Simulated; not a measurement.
Results of a calculation; reference values are marked as such.
All-electron atom: Rn8+ in [Xe] 4f14 5d10 (the NIST ground configuration).

Level of theory: non-relativistic Kohn-Sham, LB94 model potential, spin-polarised, spherical densities, point nucleus; relativity is left out, which matters for an element this heavy (a radial shooting solver on a logarithmic mesh with Libxc functionals).

Energy parts (hartree):
part                   energy
kinetic            21892.4348
electron-nucleus  -51702.2715
Hartree             8341.9495
(The LB94 potential has no energy functional, so no total or exchange-correlation energy is given.)

Orbitals (lengths in bohr, moments of r in powers of bohr; r(90%) holds 90 % of the orbital's charge):
| orbital | occ. | eigenvalue (hartree) | r(90%) | <1/r> | <r^4> |
|---|---|---|---|---|---|
| 1s | 2 | -3218.872 | 0.0312 | 85.48 | 4.288e-07 |
| 2s | 2 | -552.8727 | 0.113 | 20.21 | 0.00006786 |
| 2p | 6 | -533.9016 | 0.100 | 20.27 | 0.00004219 |
| 3s | 2 | -138.2808 | 0.269 | 7.902 | 0.002230 |
| 3p | 6 | -129.0713 | 0.261 | 7.868 | 0.001948 |
| 3d | 10 | -111.8093 | 0.235 | 7.813 | 0.001265 |
| 4s | 2 | -35.61048 | 0.570 | 3.507 | 0.04618 |
| 4p | 6 | -31.47046 | 0.578 | 3.430 | 0.04837 |
| 4d | 10 | -23.78048 | 0.593 | 3.273 | 0.05281 |
| 4f | 14 | -13.25027 | 0.619 | 3.008 | 0.06298 |
| 5s | 2 | -9.88986 | 1.21 | 1.574 | 0.9412 |
| 5p | 6 | -8.39709 | 1.29 | 1.477 | 1.199 |
| 5d | 10 | -5.86636 | 1.51 | 1.261 | 2.219 |

The highest occupied level is 5d at -159.63 eV. The density falls to 0.001 e/bohr^3 at r = 2.46 bohr. Summed over all electrons, <r^2> = 25.79 bohr^2, which gives a Langevin (diamagnetic) susceptibility term of -20.4 x 10^-6 cm^3/mol. The electron density at the nucleus is 4.58e+05 e/bohr^3.

Time and hardware: the run behind this took 1.2 s on one thread (processor not recorded).
